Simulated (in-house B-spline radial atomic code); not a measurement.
## RPA and G0W0 on BHandHLYP: the radon ion Rn⁸⁺

Configuration [Xe] 4f14 5d10, mean-field start BHandHLYP. Computed with an all-electron radial atomic-structure program (B-spline basis): all electrons, scalar-relativistic (spin-free one-electron X2C), finite nucleus, each spin shell either full or empty, empty states to l = 9 with an (l + 1/2)⁻⁴ tail; G0W0 by contour deformation at full frequency.

Without the two-electron picture change, the correlation of inner shells comes somewhat too large for so heavy an element.

Command:
```bash
python run_gw.py task.json out
```
Settings (radii: box in bohr, nucleus in fm):
```
Z                        86
electrons                78
configuration            [Xe] 4f14 5d10
hamiltonian              x2c
method                   bhandhlyp
lmax                     9
rms_radius               5.6915
spin_polarised           False
box_radius               7.7
intervals                65
```

Run time, properties included: 4.9 s on 1 thread of Arm Neoverse V1, on a shared host.

Energies (hartree):

| term | value |
| --- | --- |
| mean-field total | -23547.43872 |
| Hartree-Fock functional on these orbitals | -23541.49895 |
| direct second order | -7.7137 |
| second-order exchange | 1.924 |
| SOSEX correction | 1.8396 |

Problem. What is the RPA correlation energy, and what remains with SOSEX?

Solution. RPA gives -6.9645 hartree (-2.43 eV per electron); RPA + SOSEX gives -5.125, and the second-order doubles -5.7896 hartree (no singles). RPA lacks exchange-type terms and so overcorrelates at short range.

Quasi-particle levels (eV):

```json
{"level": "5d", "occupied": "yes", "mean field": "-152.21", "Σx - vxc": "-4.90", "Σc": "?", "QP weight": "?", "G0W0": "?"}
{"level": "6s", "occupied": "no", "mean field": "-107.77", "Σx - vxc": "5.62", "Σc": "-2.53", "QP weight": "0.984", "G0W0": "-104.68"}
```

G0W0 = mean field + (Σx - vxc) + Σc, with Σc (partial-wave tail included) taken at the quasi-particle energy. Only the outer levels were computed. Levels of low weight are left out.

Problem. Where does G0W0 put 5d?

Solution. At -157.68 eV, with Σc = -0.57 eV and a quasi-particle weight of 0.975. The tabulated removal energy is 154 ± 2.2 eV (NIST, tabulated theory); the calculation leaves out spin-orbit coupling, Breit and QED terms, and what these don't explain is the method's own error.
